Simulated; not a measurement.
Reactions of C₃H₉BS (`CCCBS`).

Gas-phase electronic energies from the program, PBE0-D4/def2-TZVP geometries. CBS: MP2 limit from def2 TZ/QZ plus the TZ coupled-cluster correction, frozen cores. This one scheme is used for every species, atoms too. DFT in def2-TZVPP. Open shells (•) are unrestricted, without spin–orbit coupling. Spin–orbit coupling would lower the free atoms: a little for B, C, S. One conformer a species, not always the lowest. Close contacts that the SMILES don't draw, and that count in the energies: S···B 2.35 Å in `CB(C)CS`.

```
                                           reaction  PBE-D4 (eV)
                `CCCBS` + `COCO` → `COBS` + `CCCCO`        -1.21
                      `CCCBS` + NH₃ → `NBS` + `CCC`        -1.14
`CCCBS` + `[SiH3][SiH3]` → `[SiH3][SiH2]BS` + `CCC`        -0.04
          `CCCBS` + `CC(O)Cl` → `CCC(O)Cl` + `CCBS`         0.01
          `CCCBS` + `O[SiH3]` → `[SiH3]OBS` + `CCC`        -1.17
                    `CCCBS` + `BS` → `BSBS` + `CCC`        -0.55
                    `CCCBS` → B• + 3 C• + 9 H• + S•        56.01
                                `CCCBS` → `CB(C)CS`         0.30
                      `CCCBS` + H₂O → `CCCBO` + H₂S        -0.42
                                `CCCBS` → `CC(C)BS`         0.05
```

Give the CCSD(T)/CBS values in the same order. (Best estimate.)

The program gave: -1.31, -1.14, 0.03, -0.01, -1.21, -0.56, 54.97, 0.37, -0.46, 0.03 eV.

Largest T1 diagnostic: 0.016, for `[SiH3][SiH2]BS`.

Wall times of runs on species here (3 to 15 atoms): PBE-D4/def2-TZVPP single point (21 runs), 0.2 to 4.7 s each; PBE0-D4/def2-TZVP vibrational analysis (16 runs), 0.8 s to 4.3 min each. They ran on 2 to 4 threads of various AMD EPYC, Arm Neoverse and Intel Xeon processors (where recorded). Some hosts were shared, and the program was a development build.
